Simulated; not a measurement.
Saddle point of CH7BO3, singlet (CH₅BO₃ ([CH3][O][B]([OH])[OH]) + H₂ → BH₃O₂ ([OH][BH][OH]) + CH₄O ([CH3][OH]); bonds formed: B1–H7, O2–H6; bonds broken: B1–O2, H6–H7), PBE0-D4/def2-TZVP structure:

```tsv
atom	x (Å)	y (Å)	z (Å)
B1	-0.1245	0.8788	0.2145
O2	0.4260	-0.2797	-0.7074
C3	0.1628	-1.6317	-0.3459
O4	-0.7839	0.3992	1.3317
O5	-0.6992	1.9317	-0.4765
H6	1.2467	0.3169	-0.0766
H7	1.2365	1.1778	0.5527
H8	0.7939	-2.2724	-0.9621
H9	0.3695	-1.8062	0.7121
H10	-0.8861	-1.8563	-0.5389
H11	-1.4937	0.9905	1.5885
H12	-0.2479	2.1515	-1.2921
```

Energies are electronic, without zero-point energy. Barriers and step energies count from the start structure reached by relaxing down the imaginary mode; all methods use the PBE0-D4 structures, on which another method's saddle can fall below an end. Program: an electronic-structure code. Basis: def2-TZVPP, with def2-QZVPP for the basis limit. Cores are frozen in the correlated methods. B3LYP uses VWN-RPA correlation. Extrapolation: Hartree–Fock as exp(−7.88 √X), correlation as X^−2.97.

```json
{"method": "SPW92", "barrier (eV)": "1.713", "step energy (eV)": "0.930"}
{"method": "PBE-D4", "barrier (eV)": "2.070", "step energy (eV)": "0.865"}
{"method": "BLYP-D4", "barrier (eV)": "2.320", "step energy (eV)": "0.906"}
{"method": "r2SCAN-D4", "barrier (eV)": "2.214", "step energy (eV)": "0.971"}
{"method": "B97M-V", "barrier (eV)": "2.343", "step energy (eV)": "0.965"}
{"method": "PBE0-D4", "barrier (eV)": "2.212", "step energy (eV)": "0.885"}
{"method": "B3LYP-D4", "barrier (eV)": "2.408", "step energy (eV)": "0.915"}
{"method": "r2SCAN0-D4", "barrier (eV)": "2.308", "step energy (eV)": "0.966"}
{"method": "BHLYP-D4", "barrier (eV)": "2.583", "step energy (eV)": "0.936"}
{"method": "CAM-B3LYP-D4", "barrier (eV)": "?", "step energy (eV)": "0.922"}
{"method": "wB97X-V", "barrier (eV)": "2.359", "step energy (eV)": "0.909"}
{"method": "wB97M-V", "barrier (eV)": "?", "step energy (eV)": "0.927"}
{"method": "B2PLYP", "barrier (eV)": "?", "step energy (eV)": "0.896"}
{"method": "PBE-QIDH", "barrier (eV)": "2.325", "step energy (eV)": "0.917"}
{"method": "RPA on PBE", "barrier (eV)": "2.393", "step energy (eV)": "0.895"}
{"method": "HF", "barrier (eV)": "3.072", "step energy (eV)": "0.903"}
{"method": "MP2", "barrier (eV)": "2.363", "step energy (eV)": "0.956"}
{"method": "CCSD", "barrier (eV)": "2.501", "step energy (eV)": "0.912"}
{"method": "CCSD(T)", "barrier (eV)": "2.406", "step energy (eV)": "0.926"}
```

(1) Fill in the withheld barriers. (Judge from chemistry; the value comes from the calculation.)

No T1 diagnostic of these runs exceeds 0.013.

Answers

(1) By the calculation: B2PLYP 2.433; wB97M-V 2.349; CAM-B3LYP-D4 2.403 eV. Each is the energy of the saddle less that of the start structure, by the same method.

For comparison, the barrier by CCSD(T) at an estimated basis limit (MP2 extrapolated from triple and quadruple zeta, plus CCSD(T) − MP2 in triple zeta) is 2.433 eV.

Labels in which every atom is bracketed show which atoms are joined, not bond orders.

For scale, one of the runs: CCSD(T)/def2-TZVPP, 253 basis functions, launched by `dft run in.yaml --threads 8 --pin off --events-out ev --progress --plain --max-ram 19148MiB`. The run took 23 s on 8 CPU threads of an Intel Xeon 6975P-C (shared host), with 6.6 GiB of host memory at its peak.
